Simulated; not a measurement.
Reactions of CH7BN2, SMILES `NBCN`.

Gas-phase electronic energies from the program, PBE0-D4/def2-TZVP geometries. CBS: MP2 limit from def2 TZ/QZ plus the TZ coupled-cluster correction, frozen cores. This one scheme is used for every species. Functionals use def2-TZVPP. For Ge outer-core shells are correlated without core-valence functions, which leaves a few kJ/mol of doubt a bond. Scalar relativity is left out up to krypton. Each species was taken in one conformer, which may not be the lowest.

| reaction | CCSD(T)/CBS(def2) (eV) |
| --- | --- |
| `NBCN` + H₂O → `NBO` + CH₃NH₂ | -1.26 |
| `NBCN` + `[OH][GeH2][F]` → `N[CH2][GeH]([OH])[F]` + `BN` | -0.02 |
| `NBCN` + `BO` → `BOCN` + `BN` | ? |
| `NBCN` + H₂ → `CBN` + NH₃ | -1.22 |

Task: Fill in the missing values. (An estimate is asked.)

Result: Computed: `NBCN` + `BO` → `BOCN` + `BN`: +0.40 eV.

Largest T1 diagnostic: 0.014, for `BO`.

Wall-clock times of runs on species here: PBE0-D4/def2-TZVP vibrational analysis (11 runs), 0.15 s to 2.8 min each. They ran on 2 threads of various AMD EPYC, Arm Neoverse and Intel Xeon processors (where recorded). Some shared hosts; development build.
